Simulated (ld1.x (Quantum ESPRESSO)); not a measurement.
## Pseudopotential generation for Rh (Z = 45): TM, LDA (PZ), non-relativistic.

rhodium, norm-conserving Troullier–Martins (Kleinman–Bylander form), made with ld1.x (Quantum ESPRESSO) 7.5 (LDA (PZ), non-relativistic). Core [Ar] 3d10, reference 4s2 4p6 4d8 5s1 5p0. Waves: 4p (bound): rc 1.45 bohr; 4d (bound): rc 1.80 bohr; 4f channel at 0.45 Ry: rc 1.95 bohr; 4s (bound): rc 1.00 bohr. Local part: the s channel. Core correction: none.

Occupied shells without a wave of their own: 5s. They enter only through the test configuration that unscreens the potential.

Does the generator finish with these settings?

Yes, a potential is produced.

Estimate the cutoffs (Ry, on a coarse ladder) from which the occupation-weighted sum of valence levels, in a spherical-Bessel basis at the reference potential, stays within 10 and 1 mRy of its value at 400 Ry.

120 Ry and 230 Ry.

What does a ghost test show?

No extra level below or beside the all-electron valence levels (p, d, f, s tested).

Which valence shell sets the plane-wave cutoff?

4s: its level needs 200 Ry to come within 1 mRy, against 110 Ry for 5s.

Tests: 4s2 4p6 4d8 5s0 5p0; 4s2 4p6 4d7 5s0 5p0; 4s2 4p6 4d6 5s0 5p0; 4s2 4p6 4d7 5s1 5p0; 4s2 4p5 4d8 5s1 5p0; 4s2 4p6 4d8 5s0.5 5p0; 4s1 4p6 4d8 5s1 5p0. Which has the largest error in its energy relative to the reference configuration, and how large is it?

4s2 4p6 4d6 5s0 5p0, with -173 meV (all-electron minus pseudo) on +60.46 eV.

Cost: the run behind this needed 1.6 s on one thread (processor not recorded).
